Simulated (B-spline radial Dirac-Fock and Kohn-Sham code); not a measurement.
Method: Dirac-Fock energy differences between relaxed states, corrected for Breit and QED terms. Computed with a B-spline atomic structure program. Free atoms and ions in their tabulated ground configurations, energies from the vacuum level.

Problem. Order these levels by binding energy, lowest first.
A. At⁵⁺ 3p1/2
B. Sm⁶⁺ 2s
C. Ce⁷⁺ 2p3/2
D. Lr⁶⁺ 3d3/2
E. Mc 3d5/2
F. Ac³⁺ 3s

Solution. A (4067.0 eV), F (5040.1 eV), D (5277.0 eV), C (5834.9 eV), E (6666.4 eV), B (7839.8 eV).
